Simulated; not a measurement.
## Relative stability

Two relaxed structures of C2H3BS, closed shell (PBE0-D4/def2-TZVP; forces vanish, vibrations not checked).

A:

```
7
angstrom
B -0.5283 1.4757 0.2616
C -0.4643 0.0628 0.8152
C 0.1693 -0.8528 0.1110
S 0.9201 -1.8880 -0.7472
H -0.0119 1.7291 -0.7852
H -1.0981 2.3218 0.8842
H -0.9125 -0.2343 1.7603
```

B:

B1  (-0.596, 1.587, 0.301)
C2  (-0.146, 0.185, 0.154)
C3  (0.234, -0.971, 0.018)
S4  (0.667, -2.565, -0.028)
H5  (-0.277, 2.402, -0.513)
H6  (-1.276, 1.897, 1.232)
H7  (1.394, -2.535, -1.165)
(Å)

Basis: def2-TZVPP; cores frozen in the correlated methods. B3LYP uses VWN-RPA correlation.

Q: Which structure is lower at CCSD(T), and by how much? (To be estimated.)

A: Computed: A, by 64.2 kJ/mol (electronic energy, against the other). By their contacts, A is C₂H₃BS ([BH2][CH][C][S]) and B is C₂H₃BS ([BH2][C][C][SH]).

All methods give the same order:

| method | E(B) − E(A) (kJ/mol) |
| --- | --- |
| PBE-D4 | 72.4 |
| r2SCAN-D4 | 73.2 |
| PBE0-D4 | 67.7 |
| B3LYP-D4 | 66.0 |
| wB97M-V | 62.7 |
| HF | 45.7 |
| MP2 | 68.1 |
| CCSD | 57.1 |
| CCSD(T) | 64.2 |

The T1 diagnostic stays at or below 0.019.

Labels in which every atom is bracketed show which atoms are joined, not bond orders.

For scale, one of the runs: CCSD(T)/def2-TZVPP, 177 basis functions, launched by `dft run in.yaml --threads 2 --pin off --events-out ev --progress --plain --max-ram 4352MiB`. The run took 26 s on 2 CPU threads of an Arm Neoverse V2 (shared host), with 1.6 GiB of host memory at its peak.
